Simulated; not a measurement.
Reactions of C$_{2}$H$_{9}$NOSi (`OCCN[SiH3]`).

Gas-phase electronic energies from the program, PBE0-D4/def2-TZVP geometries. CBS: MP2 limit from def2 TZ/QZ plus the TZ coupled-cluster correction, frozen cores. This one scheme is used for every species. DFT in def2-TZVPP. One conformer a species, not always the lowest.

| reaction | CCSD(T)/CBS(def2) (kcal/mol) |
| --- | --- |
| `OCCN[SiH3]` → `COC(N)[SiH3]` | 23.7 |
| `OCCN[SiH3]` + `OB(O)O[SiH3]` → `OB(O[SiH3])O[SiH3]` + `NCCO` | ? |
| `OCCN[SiH3]` → `CO[SiH](C)N` | -51.9 |
| `OCCN[SiH3]` → `CCO[SiH2]N` | -43.8 |

Fill in the missing values. (An estimate is asked.)

The calculation gave: `OCCN[SiH3]` + `OB(O)O[SiH3]` → `OB(O[SiH3])O[SiH3]` + `NCCO`: -7.6 kcal/mol.

Largest T1 diagnostic: 0.012, for `OB(O[SiH3])O[SiH3]`.

Wall times of runs on species here: PBE0-D4/def2-TZVP vibrational analysis (3 runs), 1.9 to 4.9 min each. They ran on 2 to 4 threads of Arm Neoverse V1 (where recorded). Some shared hosts; development build.
